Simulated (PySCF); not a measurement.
# A parent and its derivatives

The calculation used TDDFT CAM-B3LYP/def2-SVPD, vertical, gas phase, core orbitals frozen in the response (PySCF 2.14.0, density-fitted response routines). Geometries: GFN2-xTB; one conformer of each isolated species. Triplets are in the Tamm–Dancoff approximation. 'Strongest' means the level of largest summed f among the lowest 8 singlets; it needn't be the same kind of state in each.

Parent: `Cc1cpcpc1`, with lowest singlet excitation energy 4.25 eV, HOMO energy -8.34 eV, energy of the strongest computed level 5.62 eV, mean static polarisability 106.2 au. Its spectrum: 4.25 eV (f 0.019); 4.31 eV (f 0.002); 4.53 eV (f 0.000); 4.76 eV (f 0.056); 5.26 eV (f 0.000).

Shifts from the parent:

| change | SMILES | Δ S1 (eV) | Δ HOMO (eV) | Δ strongest (eV) | Δ α (au) |
| --- | --- | --- | --- | --- | --- |
| H replaced by CN | Cc1cpcpc1C#N | -0.24 | -0.41 | -0.28 | +17.4 |
| H replaced by CHO | Cc1cpc(C=O)pc1 | -0.86 | -0.37 | -0.57 | +17.1 |
| H replaced by SiH3 | Cc1cpc([SiH3])pc1 | -0.16 | -0.05 | -0.31 | +29.3 |
| H replaced by Cl | Cc1cpcpc1Cl | -0.13 | +0.15 | -0.19 | +15.0 |
| H replaced by F | Cc1cpcpc1F | -0.06 | +0.07 | -0.05 | +0.8 |
| H replaced by Cl | Cc1cpc(Cl)pc1 | -0.26 | 0.00 | -0.54 | +15.8 |
| H replaced by CH3 | Cc1cpcpc1C | -0.02 | +0.33 | -0.10 | +13.4 |

(1) Predict the same shifts for this change: H replaced by F (`Cc1cpc(F)pc1`).

## Answers

(1) Δ lowest singlet excitation energy -0.14 eV, Δ HOMO energy -0.16 eV, Δ energy of the strongest computed level -0.16 eV, Δ mean static polarisability +0.8 au. Spectrum: 302 nm (f 0.009); 279 nm (f 0.020); 262 nm (f 0.021); 256 nm (f 0.000); 233 nm (f 0.266). S1 falls most with H replaced by CHO (-0.86 eV); all changes lower it. S1 is simply the lowest singlet of each species and needn't be the same kind of state throughout. Over these 8 changes the shifts of S1 and of the HOMO–LUMO gap correlate with r = 0.45.

Run times: 9 timed runs behind this (TDDFT CAM-B3LYP/def2-SVPD; inputs of 13 to 16 atoms) took 37 s to 2.4 min of wall time each (median 73 s), on one thread of Arm Neoverse V1 or Arm Neoverse V2 (where recorded). Some hosts were shared with other jobs, which can slow a run.
